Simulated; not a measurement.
# Nudged elastic band run: H8N2Si2

Input file:

```yaml
crystal:
  periodic: [false, false, false]
  atoms:
    - { symbol: "N", position_ang: [-1.104341, 0.957979, -0.613745] }
    - { symbol: "N", position_ang: [-0.100436, 0.095657, -0.09459] }
    - { symbol: Si, position_ang: [-0.117576, -0.250482, 1.610727] }
    - { symbol: Si, position_ang: [0.95899, -0.43025, -1.375576] }
    - { symbol: H, position_ang: [-2.021198, 0.575871, -0.458449] }
    - { symbol: H, position_ang: [-1.053774, 1.866249, -0.185704] }
    - { symbol: H, position_ang: [1.006562, -1.154411, 1.931279] }
    - { symbol: H, position_ang: [-1.402784, -0.883833, 2.002581] }
    - { symbol: H, position_ang: [0.001308, 1.003303, 2.398317] }
    - { symbol: H, position_ang: [1.638706, 0.717865, -2.018601] }
    - { symbol: H, position_ang: [0.215369, -1.173378, -2.418844] }
    - { symbol: H, position_ang: [1.979174, -1.324569, -0.777404] }
basis:
  gaussian: { orbitals: def2-SVP }
hamiltonian:
  xc: hf
neb:
  order_check: false
  images: 9
  f_tol: 0.03
  max_iterations: 60
  final_atoms:
    - { symbol: "N", position_ang: [-1.31331659, 0.60753602, -0.64844738] }
    - { symbol: "N", position_ang: [-0.12214279, 0.06001706, -0.09836386] }
    - { symbol: Si, position_ang: [0.02312971, -0.01456295, 1.6341474] }
    - { symbol: Si, position_ang: [0.95521265, -0.43627245, -1.37629851] }
    - { symbol: H, position_ang: [-2.11778943, 0.07575223, -0.36408431] }
    - { symbol: H, position_ang: [-1.4359508, 1.56267655, -0.35956669] }
    - { symbol: H, position_ang: [1.332537, -0.60335526, 1.98382826] }
    - { symbol: H, position_ang: [-1.07055391, -0.83406602, 2.21618633] }
    - { symbol: H, position_ang: [-0.09554761, 1.34273415, 2.22567142] }
    - { symbol: H, position_ang: [2.17399408, -0.99717722, -0.7451704] }
    - { symbol: H, position_ang: [1.33700649, 0.70872781, -2.23463506] }
    - { symbol: H, position_ang: [0.33342119, -1.47200892, -2.23327619] }
  initial_path:
    images:
      - { positions_ang: [[-1.104341, 0.957979, -0.613745], [-0.100436, 0.095657, -0.09459], [-0.117576, -0.250482, 1.610727], [0.95899, -0.43025, -1.375576], [-2.021198, 0.575871, -0.458449], [-1.053774, 1.866249, -0.185704], [1.006562, -1.154411, 1.931279], [-1.402784, -0.883833, 2.002581], [0.001308, 1.003303, 2.398317], [1.638706, 0.717865, -2.018601], [0.215369, -1.173378, -2.418844], [1.979174, -1.324569, -0.777404]] }
      - { positions_ang: [[-1.15736651, 0.90130152, -0.59350666], [-0.09757014, 0.11255148, -0.08554197], [-0.10046944, -0.24802726, 1.61557305], [0.94804122, -0.43441088, -1.36691635], [-1.96976095, 0.70777095, -0.3186103], [-1.07859955, 1.75569319, -0.40543769], [1.07865003, -1.03132399, 1.92662414], [-1.30452807, -0.97823201, 1.99974007], [-0.09812157, 0.99682883, 2.38522321], [1.72605162, 0.66162826, -1.88946421], [0.21970281, -1.0233857, -2.46229593], [1.83397055, -1.4203934, -0.80539637]] }
      - { positions_ang: [[-1.21039201, 0.84462404, -0.57326832], [-0.09470429, 0.12944597, -0.07649395], [-0.08336287, -0.24557252, 1.62041911], [0.93709244, -0.43857177, -1.35825669], [-1.91832389, 0.83967091, -0.17877159], [-1.1034251, 1.64513738, -0.62517139], [1.15073807, -0.90823698, 1.92196928], [-1.20627214, -1.07263102, 1.99689915], [-0.19755113, 0.99035466, 2.37212943], [1.81339723, 0.60539153, -1.76032743], [0.22403661, -0.87339339, -2.50574785], [1.68876709, -1.5162178, -0.83338875]] }
      - { positions_ang: [[-1.26341752, 0.78794656, -0.55302998], [-0.09183843, 0.14634045, -0.06744592], [-0.06625631, -0.24311778, 1.62526516], [0.92614365, -0.44273265, -1.34959704], [-1.86688684, 0.97157086, -0.03893289], [-1.12825066, 1.53458157, -0.84490508], [1.2228261, -0.78514997, 1.91731442], [-1.10801621, -1.16703003, 1.99405822], [-0.2969807, 0.98388049, 2.35903564], [1.90074285, 0.54915479, -1.63119064], [0.22837042, -0.72340109, -2.54919978], [1.54356364, -1.6120422, -0.86138112]] }
      - { positions_ang: [[-1.31644303, 0.73126908, -0.53279164], [-0.08897257, 0.16323493, -0.05839789], [-0.04914974, -0.24066304, 1.63011121], [0.91519487, -0.44689353, -1.34093738], [-1.81544978, 1.10347081, 0.10090582], [-1.15307621, 1.42402575, -1.06463877], [1.29491413, -0.66206296, 1.91265956], [-1.00976028, -1.26142904, 1.9912173], [-0.39641026, 0.97740631, 2.34594186], [1.98808846, 0.49291806, -1.50205386], [0.23270422, -0.57340879, -2.5926517], [1.39836019, -1.7078666, -0.8893735]] }
      - { positions_ang: [[-1.36946853, 0.67459161, -0.5125533], [-0.08610671, 0.18012941, -0.04934987], [-0.03204318, -0.2382083, 1.63495726], [0.90424609, -0.45105441, -1.33227773], [-1.76401273, 1.23537077, 0.24074452], [-1.17790176, 1.31346994, -1.28437246], [1.36700216, -0.53897595, 1.9080047], [-0.91150435, -1.35582805, 1.98837637], [-0.49583983, 0.97093214, 2.33284807], [2.07543408, 0.43668132, -1.37291707], [0.23703803, -0.42341648, -2.63610363], [1.25315673, -1.803691, -0.91736587]] }
      - { positions_ang: [[-1.35823814, 0.66118049, -0.53973212], [-0.09331393, 0.15610694, -0.05915267], [-0.0210086, -0.19347923, 1.63479529], [0.9144394, -0.44809802, -1.34108188], [-1.83476807, 1.00344706, 0.11977876], [-1.22951157, 1.36331126, -1.09941131], [1.36010913, -0.55185181, 1.92316941], [-0.94331426, -1.25147564, 2.03393836], [-0.41578138, 1.04529254, 2.31141274], [2.09514608, 0.14990961, -1.24736774], [0.45703172, -0.19698763, -2.55580992], [1.06920962, -1.73735458, -1.18054794]] }
      - { positions_ang: [[-1.34700776, 0.64776937, -0.56691093], [-0.10052114, 0.13208447, -0.06895547], [-0.00997402, -0.14875016, 1.63463332], [0.92463272, -0.44514163, -1.34988604], [-1.90552341, 0.77152335, -0.00118701], [-1.28112138, 1.41315259, -0.91445016], [1.3532161, -0.56472767, 1.93833412], [-0.97512417, -1.14712324, 2.07950036], [-0.33572294, 1.11965294, 2.28997741], [2.11485808, -0.13686209, -1.1218184], [0.67702541, 0.02944123, -2.4755162], [0.88526252, -1.67101816, -1.44373]] }
      - { positions_ang: [[-1.33577737, 0.63435825, -0.59408975], [-0.10772836, 0.108062, -0.07875827], [0.00106056, -0.10402109, 1.63447135], [0.93482603, -0.44218524, -1.35869019], [-1.97627875, 0.53959965, -0.12215278], [-1.33273118, 1.46299391, -0.729489], [1.34632307, -0.57760354, 1.95349883], [-1.00693409, -1.04277083, 2.12506235], [-0.2556645, 1.19401334, 2.26854208], [2.13457008, -0.4236338, -0.99626907], [0.8970191, 0.25587009, -2.39522249], [0.70131541, -1.60468175, -1.70691206]] }
      - { positions_ang: [[-1.32454698, 0.62094713, -0.62126856], [-0.11493557, 0.08403953, -0.08856106], [0.01209513, -0.05929202, 1.63430937], [0.94501934, -0.43922884, -1.36749435], [-2.04703409, 0.30767594, -0.24311855], [-1.38434099, 1.51283523, -0.54452785], [1.33943003, -0.5904794, 1.96866355], [-1.038744, -0.93841843, 2.17062434], [-0.17560606, 1.26837375, 2.24710675], [2.15428208, -0.71040551, -0.87071973], [1.1170128, 0.48229895, -2.31492878], [0.5173683, -1.53834533, -1.97009413]] }
      - { positions_ang: [[-1.31331659, 0.60753602, -0.64844738], [-0.12214279, 0.06001706, -0.09836386], [0.02312971, -0.01456295, 1.6341474], [0.95521265, -0.43627245, -1.37629851], [-2.11778943, 0.07575223, -0.36408431], [-1.4359508, 1.56267655, -0.35956669], [1.332537, -0.60335526, 1.98382826], [-1.07055391, -0.83406602, 2.21618633], [-0.09554761, 1.34273415, 2.22567142], [2.17399408, -0.99717722, -0.7451704], [1.33700649, 0.70872781, -2.23463506], [0.33342119, -1.47200892, -2.23327619]] }
```

Launched with:

```bash
$ dft run input.yaml --threads 1 --pin off --max-ram 2048MiB --backend cpu --events-out ev --progress --plain --runs-dir out
```

Output, in part (warnings, iteration lines, the closing report on the highest movable image, with atoms numbered from 0):

```
NEB end point (image 0): max|allowed force component| = 2.218e-3 eV/Å (the criterion of neb.relax_end_points is 1.000e-2)
NEB end point (image 10): max|allowed force component| = 1.024e-3 eV/Å (the criterion of neb.relax_end_points is 1.000e-2)
NEB iter   1: max|band force component| = 1.791e1 eV/Å  barrier→ = 5.4620 eV  barrier← = 5.4620 eV  Δτ_max = 0.1973 Å  (378 SCF iters)
NEB iter   2: max|band force component| = 2.962e0 eV/Å  barrier→ = 0.7221 eV  barrier← = 0.7221 eV  Δτ_max = 0.1824 Å  (278 SCF iters)
NEB iter   3: max|band force component| = 9.871e-1 eV/Å  barrier→ = 0.4127 eV  barrier← = 0.4127 eV  Δτ_max = 0.1979 Å  (279 SCF iters)
NEB iter   4: max|band force component| = 3.838e-1 eV/Å  barrier→ = 0.3844 eV  barrier← = 0.3843 eV  CI = image 5  Δτ_max = 0.1958 Å  (276 SCF iters)
NEB iter   5: max|band force component| = 5.598e-1 eV/Å  barrier→ = 0.3278 eV  barrier← = 0.3278 eV  CI = image 5  Δτ_max = 0.0993 Å  (278 SCF iters)
NEB iter   6: max|band force component| = 5.802e-1 eV/Å  barrier→ = 0.2943 eV  barrier← = 0.2943 eV  CI = image 5  Δτ_max = 0.0501 Å  (273 SCF iters)
NEB iter   7: max|band force component| = 5.463e-1 eV/Å  barrier→ = 0.2763 eV  barrier← = 0.2762 eV  CI = image 5  Δτ_max = 0.0502 Å  (266 SCF iters)
NEB iter   8: max|band force component| = 4.093e-1 eV/Å  barrier→ = 0.2577 eV  barrier← = 0.2577 eV  CI = image 5  Δτ_max = 0.1004 Å  (258 SCF iters)
NEB iter   9: max|band force component| = 4.246e-1 eV/Å  barrier→ = 0.2210 eV  barrier← = 0.2210 eV  CI = image 5  Δτ_max = 0.2000 Å  (270 SCF iters)
NEB iter  10: max|band force component| = 4.505e-1 eV/Å  barrier→ = 0.1610 eV  barrier← = 0.1610 eV  CI = image 5  Δτ_max = 0.1936 Å  (281 SCF iters)
NEB iter  11: max|band force component| = 3.896e-1 eV/Å  barrier→ = 0.1326 eV  barrier← = 0.1326 eV  CI = image 5  Δτ_max = 0.0972 Å  (280 SCF iters)
NEB iter  12: max|band force component| = 1.658e-1 eV/Å  barrier→ = 0.1260 eV  barrier← = 0.1260 eV  CI = image 5  Δτ_max = 0.0459 Å  (282 SCF iters)
NEB iter  13: max|band force component| = 9.476e-2 eV/Å  barrier→ = 0.1247 eV  barrier← = 0.1247 eV  CI = image 5  Δτ_max = 0.0567 Å  (266 SCF iters)
NEB iter  14: max|band force component| = 8.173e-2 eV/Å  barrier→ = 0.1244 eV  barrier← = 0.1244 eV  CI = image 5  Δτ_max = 0.0273 Å  (256 SCF iters)
NEB iter  15: max|band force component| = 3.660e-2 eV/Å  barrier→ = 0.1243 eV  barrier← = 0.1243 eV  CI = image 5  Δτ_max = 0.0065 Å  (220 SCF iters)
NEB iter  16: max|band force component| = 2.107e-2 eV/Å  barrier→ = 0.1242 eV  barrier← = 0.1242 eV  CI = image 5  Δτ_max = 0.0000 Å  (509 SCF iters)
Total energy: -18806.84734280 eV, -691.1388921088 hartree
Atom 0 at    -1.338401     0.702092    -0.639380 Å, force    -0.021041     0.007364    -0.004483 eV/Å
Atom 1 at    -0.161443     0.089008    -0.136598 Å, force     0.008531    -0.007270     0.004325 eV/Å
Atom 2 at     0.007727    -0.027748     1.592340 Å, force     0.002277    -0.001761    -0.003544 eV/Å
Atom 3 at     0.968943    -0.479153    -1.349178 Å, force     0.003429    -0.000099     0.001857 eV/Å
Atom 4 at    -2.156058     0.197635    -0.343512 Å, force     0.003761    -0.001715     0.001612 eV/Å
Atom 5 at    -1.411500     1.650169    -0.313388 Å, force     0.004143    -0.000534    -0.000997 eV/Å
Atom 6 at     1.306038    -0.676349     1.884002 Å, force     0.000369    -0.000046    -0.000290 eV/Å
Atom 7 at    -1.096808    -0.824216     2.184322 Å, force    -0.002727     0.002917    -0.000427 eV/Å
Atom 8 at    -0.039029     1.317276     2.219358 Å, force     0.001168    -0.000463     0.001729 eV/Å
Atom 9 at     2.293185     0.175748    -1.193330 Å, force     0.000009    -0.000180     0.000793 eV/Å
Atom 10 at     0.425322    -0.183957    -2.687458 Å, force    -0.000729     0.000247    -0.001080 eV/Å
Atom 11 at     1.202024    -1.940504    -1.217187 Å, force     0.000810     0.001540     0.000503 eV/Å
Dipole moment:    -0.211789     0.104648     0.194642 e Å
```

The forces met the threshold. A vibrational analysis at the climbing image gives one clearly imaginary mode, 163i cm⁻¹: a first-order saddle point.

Final band (atoms are numbered from 1 in the order of the input):

```csv
image,path coordinate (Å),energy (eV),dihedral Si3–N2–Si4–H11 (°)
0,0.00,0.000,120
1,0.45,0.011,133
2,0.91,0.041,147
3,1.36,0.080,159
4,1.81,0.112,169
5,2.27,0.124,180
6,2.72,0.112,-170
7,3.17,0.080,-159
8,3.63,0.041,-147
9,4.08,0.011,-134
10,4.54,0.000,-120
```

The run took 5.2 min on 1 thread of Intel(R) Xeon(R) 6975P-C (Granite Rapids), on a shared host, peak memory 0.22 GiB.
